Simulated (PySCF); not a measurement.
Molecule: `FC[SiH2]O[SiH2][SiH3]`, CH$_{9}$FOSi$_{3}$.

Atoms are numbered as in `[F:1][CH2:2][SiH2:3][O:4][SiH2:5][SiH3:6]`. Hydrogens are named by the atom that carries them.

Geometry PBE0-D3(BJ)/def2-SVP throughout; GIAO in PySCF 2.14.0 with density-fitted response routines, gas phase, one conformer, non-relativistic; equivalent atoms averaged; functional PBE0.

(1) How do the absolute shieldings σ depend on the basis set? (a selection of nuclei; ppm; last column core-seconds on shared hosts with different chips, so compare them loosely)

(2) Which nucleus among those listed moves most, in ppm?

(3) Taking the largest basis, def2-TZVP (258 functions), as the yardstick, rank the others by their worst heavy-atom deviation.

Answers

(1) 
```
    basis set  functions     F1    Si5    Si3    Si6     O4  H(Si5)  H(Si3)  H(C2)  H(Si6)  core-s
       STO-3G         51  470.8  542.9  552.1  608.2  498.0   30.08   30.24  30.97   31.17     4.6
        6-31G         84  469.3  428.4  437.6  527.4  364.7   27.01   27.39  27.98   29.37       9
       6-31G*        114  472.9  409.5  417.3  489.5  330.6   26.27   26.73  27.54   28.30      13
     def2-SVP        141  476.1  432.2  434.5  508.8  332.7   25.90   26.41  27.09   27.80      14
     pcSseg-1        168  474.1  368.6  373.1  460.1  331.1   25.82   26.33  26.69   27.73      16
6-311+G(2d,p)        240  465.9  362.4  366.8  452.9  316.6   25.72   26.29  26.91   27.65      34
    def2-TZVP        258  469.8  351.8  356.1  443.4  312.2   25.69   26.25  26.96   27.65      38
```

(2) Si3 (silicon bonded to C, O, 2 H): from 356.1 ppm with def2-TZVP to 552.1 ppm with STO-3G. The smallest spread is 3.52 ppm, at H(Si6). Proton shifts span only some 12 ppm, so a few tenths of a ppm matter as much there as several ppm in carbon.

(3) 6-311+G(2d,p) 10.7 ppm (240 functions), pcSseg-1 18.9 ppm (168 functions), 6-31G* 61.2 ppm (114 functions), def2-SVP 80.5 ppm (141 functions), 6-31G 84.0 ppm (84 functions), STO-3G 196.0 ppm (51 functions).

A small basis that lands close on one nucleus may do so by chance; judge by the trend and by all nuclei.
